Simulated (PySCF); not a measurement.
The group X on HS-X is varied. Gas-phase values, no solvent. One relaxed conformer stands for each flexible species; it need not be the lowest. Strings in code marks are SMILES.

Method: B3LYP-D3(BJ)/def2-TZVP (PySCF). All candidates: neutral, multiplicity 1. B3LYP has the VWN-RPA correlation part, as in Gaussian. Excitations are Tamm–Dancoff values on a coarser integration grid. The basis has no diffuse functions, so Rydberg states are missing or too high.

```yaml
T1 excitation (TDA): 4.41 eV
HOMO–LUMO gap: 6.18 eV
S1 excitation (TDA): 4.79 eV
```

Question: Which member has these values?
(A) `FC(F)(F)S`
(B) `S[SeH]` (H–S–Se–H torsion 90°)
(C) `CC(C)S` (C–C–S–H torsion 64°)
(D) `C#CS`

Answer: D, `C#CS`. The others give `S[SeH]` (H–S–Se–H torsion 90°): 3.37 eV, 5.20 eV, 4.05 eV; `FC(F)(F)S`: 5.07 eV, 7.26 eV, 5.70 eV; `CC(C)S` (C–C–S–H torsion 64°): 4.90 eV, 6.72 eV, 5.39 eV
